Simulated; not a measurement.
Md I, 101 electrons, occupied as [Xe] 4f14 5d10 5f13 6p6 7s2 7p2 (not the ground configuration).

Calculated with a radial shooting solver on a logarithmic mesh with Libxc functionals: scalar-relativistic Kohn-Sham, PW91, spin-unpolarised, spherical densities, point nucleus.

Energy parts (eV):
total: -970131.56
kinetic: 1199717.22
electron-nucleus: -2509215.15
Hartree: 354694.95
exchange-correlation: -15328.58

Orbitals (lengths in bohr, moments of r in powers of bohr):
orbital  occ.  eigenvalue (eV)       <r^4>
1s          2        -146718.6   1.158e-07
2s          2        -28477.75  0.00001510
2p          6        -22712.16  0.00001546
3s          2        -7405.233   0.0005322
3p          6        -5840.635   0.0006937
3d         10        -4690.784   0.0005440
4s          2        -1993.965     0.01028
4p          6        -1485.907     0.01517
4d         10        -1047.734     0.01860
4f         14        -607.3781     0.01867
5s          2        -470.3239      0.1655
5p          6        -307.2154      0.2855
5d         10        -156.5427      0.5445
5f         13         -19.4987       3.229
6p          6         -37.1208       9.872
7s          2          -8.4706       186.1
7p          2          -2.8492       921.7

The highest occupied level is 7p at -2.849 eV. The density falls to 0.001 e/bohr^3 at r = 5.58 bohr. Summed over all electrons, <r^2> = 115.0 bohr^2, which gives a Langevin (diamagnetic) susceptibility term of -91.1 x 10^-6 cm^3/mol.

Time and hardware: the run behind this took 0.26 s on one thread (processor not recorded).
